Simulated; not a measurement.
Species: Th XXVI. Configuration: [Kr] 4d10 4f14 5s2 5p3 (the NIST ground configuration). All-electron calculation, non-relativistic Kohn-Sham, LB94 model potential, spin-polarised, spherical densities, point nucleus; open shells are filled with parallel spins first (spin-orbit coupling, left out, can overturn this in heavy ions); relativity is left out, which matters for an element this heavy. Program: a radial shooting solver on a logarithmic mesh with Libxc functionals.

Unscreened Slater integrals over Kohn-Sham orbitals (hartree). They are taken over the spin-up orbitals.

integral,value
"F0(5p,5p)",1.2168
"F2(5p,5p)",0.65799
"F0(5p,5s)",1.2311
"G1(5p,5s)",0.85469
"F0(5p,4f)",1.4970
"F2(5p,4f)",0.47414
"G2(5p,4f)",0.13867
"G4(5p,4f)",0.13167
"F0(5p,4d)",1.4872
"F2(5p,4d)",0.49034
"G1(5p,4d)",0.13679
"G3(5p,4d)",0.13923
"F0(5s,5s)",1.2463
"F0(5s,4f)",1.5243
"G3(5s,4f)",0.14172
"F0(5s,4d)",1.5140
"G2(5s,4d)",0.14690
"F0(4f,4f)",2.5609
"F2(4f,4f)",1.3300
"F4(4f,4f)",0.86090
"F6(4f,4f)",0.62753
"F0(4f,4d)",2.4757
"F2(4f,4d)",1.2328
"F4(4f,4d)",0.79849
"G1(4f,4d)",1.3270
"G3(4f,4d)",0.89005
"G5(4f,4d)",0.64614
"F0(4d,4d)",2.4326
"F2(4d,4d)",1.2472
"F4(4d,4d)",0.84360

Derived for the open shells (J is the average intra-shell exchange parameter used in DFT+U). 5p: J = F2/5 = 0.1316 hartree.

Timing: the run behind this took 0.21 s of wall time on one thread (processor not recorded).
